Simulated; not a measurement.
`F[SiH](F)[SiH](Cl)Cl` → `F[SiH](F)Cl` + `[SiH]Cl` at 298.15 K and 1 bar (silylene formation by 1,1-elimination).

Program: an electronic-structure code. Geometries: PBE0-D4/def2-TZVP. ΔE: electronic, gas phase. CBS: MP2 limit from def2 TZ/QZ plus the TZ coupled-cluster correction, frozen cores. This one scheme is used for every species. One conformer a species, not always the lowest.

| species | CCSD(T)/CBS energy (Eh) | H − E (kJ/mol) | S (J/(mol·K)) |
| --- | --- | --- | --- |
| `F[SiH](F)[SiH](Cl)Cl` | -1698.73569 | 97.3 | 399.9 |
| `F[SiH](F)Cl` | -949.23245 | 58.3 | 299.3 |
| `[SiH]Cl` | -749.43948 | 30.7 | 251.4 |

H − E and S are ideal-gas, rigid-rotor, harmonic terms from PBE0-D4/def2-TZVP, for one conformer and one mirror image of each species. 1 Eh = 2625.50 kJ/mol, R = 8.31446 J/(mol·K).

Question: By hand: ΔE, ΔH, ΔS and ΔG.

Answer: ΔE = (-949.23245) + (-749.43948) − (-1698.73569) = 0.06376 Eh = 167.4 kJ/mol. Δ(H − E) = 58.3 + 30.7 − 97.3 = -8.3, so ΔH = 159.1 kJ/mol. ΔS = 299.3 + 251.4 − 399.9 = 150.8 J/(mol·K). ΔG = 159.1 − 298.15 × (150.8)/1000 = 114.1 kJ/mol.

Question: By hand: the equilibrium constant, and the temperature at which ΔG would vanish if ΔH and ΔS stayed fixed.

Answer: log₁₀ K = −ΔG/(RT ln 10) = -20.0. ΔG = 0 at ΔH/ΔS = 1055 K.

The number of gas molecules changes by +1, which sets the sign of ΔS. A doubt of 5 kJ/mol in ΔE shifts log₁₀ K by 0.9 here. Other conformers and mirror images would add mixing entropy, several J/(mol·K) or more a flexible species. Modes under 60 cm⁻¹, often nearly free rotors, make the harmonic entropy too high. These are equilibria of isolated gas molecules and say nothing of rates. Largest T1 diagnostic: 0.013 (customary marks: 0.02 for closed shells, 0.045 for open ones).

Wall times of runs on species here (3 to 8 atoms): PBE0-D4/def2-TZVP relaxation (3 runs), 5.5 to 26 s each; PBE0-D4/def2-TZVP vibrational analysis (3 runs), 11 s to 1.7 min each. They ran on 2 to 4 threads of Intel Xeon Platinum 8488C (where recorded). Some hosts were shared, and the program was a development build.
